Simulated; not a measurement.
Values are calculated unless marked as measured or tabulated.
The nuclear charge of neutral roentgenium is varied continuously with 111 electrons held in [Rn] 5f14 6d10 7s1 (a fixed model configuration). Code: a radial shooting solver on a logarithmic mesh with Libxc functionals. Model: scalar-relativistic Kohn-Sham, LDA (Slater exchange, Perdew-Wang correlation), spin-polarised, spherical densities, point nucleus; open shells are filled with parallel spins first (spin-orbit coupling, left out, can overturn this in heavy ions). By the Hellmann-Feynman theorem dE/dZ = E(electron-nucleus)/Z, the electronic potential at the nucleus. The scalar-relativistic energy here is not variational (the density holds large components alone), so the two differ by a part that grows with Z.

| Z | E (hartree) | E(electron-nucleus)/Z (hartree) | HOMO | e(HOMO) (eV) | <r> HOMO (bohr) |
|---|---|---|---|---|---|
| 110.8 | -45675.5714 | -1103.51 | 6d | -4.504 | 1.896 |
| 111 | -45901.7460 | -1107.89 | 6d | -6.398 | 1.857 |
| 111.2 | -46128.8505 | -1112.29 | 6d | -8.391 | 1.821 |
| 111.4 | -46356.8907 | -1116.72 | 6d | -10.475 | 1.788 |
| 111.6 | -46585.8724 | -1121.18 | 6d | -12.645 | 1.757 |
| 111.8 | -46815.8018 | -1125.66 | 6d | -14.896 | 1.728 |
| 112 | -47046.6850 | -1130.17 | 6d | -17.224 | 1.702 |

The central difference of E at Z = 111 is -1133.198 hartree, to compare with the third column; the second derivative is -23.2 hartree.

Cost: 7 timed runs behind this took 0.52 to 0.57 s of wall time each (median 0.54 s), on one thread (processor not recorded).
